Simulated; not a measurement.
Ligand exchange: CH3NO + C2H6GeO → CH2O2 + C2H7GeN

Gas-phase species: CH3NO (formamide) `NC=O`, singlet; C2H6GeO `C[CH2][Ge][OH]`, singlet; CH2O2 (formic acid) `O=CO`, singlet; C2H7GeN `C[CH2][Ge][NH2]`, singlet. The partners trade NH2 for OH: C–NH2 and Ge–OH bonds give way to C–OH and Ge–NH2.

Shapes, held fixed at every level: PBE0-D4/def2-TZVP. Flexible molecules stand in one conformer, not always the lowest. Programs: an electronic-structure code. The zero-point and thermal change to 298 K, harmonic and unscaled (PBE0-D4/def2-TZVP), is +1.8 kJ/mol.

| level | kind | ΔH(298 K) (kJ/mol) | less CCSD(T)/def2-TZVPP |
| --- | --- | --- | --- |
| BHLYP-D4/def2-TZVPP | global hybrid | +21.7 | +8.1 |
| PBE0-D4/def2-TZVPP | global hybrid | +20.8 | +7.2 |
| wB97X-V/def2-TZVPP | range-separated hybrid | +20.6 | +7.0 |
| MP2/def2-TZVPP | perturbation theory | +15.1 | +1.5 |
| CCSD/def2-SVP | coupled cluster or CI | +8.6 | -5.0 |
| CCSD/def2-TZVPP | coupled cluster or CI | +14.2 | +0.6 |
| CCSD(T)/def2-TZVPP | coupled cluster or CI | +13.6 | 0.0 |

The highest level, CCSD(T)/def2-TZVPP, gives ΔH(298 K) = +13.6 kJ/mol; the levels span +8.6 to +21.7. The column of differences is taken from that level and isn't an error. No measured value is set beside it here. Relativity is left out for Ge. Outer-core shells of Ge are correlated, in sets that cover them unevenly.

Cost: 24 timed runs behind this (inputs of 5 to 11 atoms) took 0.25 to 84 s of wall time each (median 2.4 s), on 2 to 4 threads of various AMD EPYC and Intel Xeon processors. Of these: PBE0-D4/def2-TZVPP single point (4 runs), 0.3 to 1.6 s each; PBE0-D4/def2-TZVP vibrational analysis (4 runs), 7 to 84 s each. The times give a sense of scale, and aren't a controlled comparison. The hosts were shared with other jobs. The program was a development build.
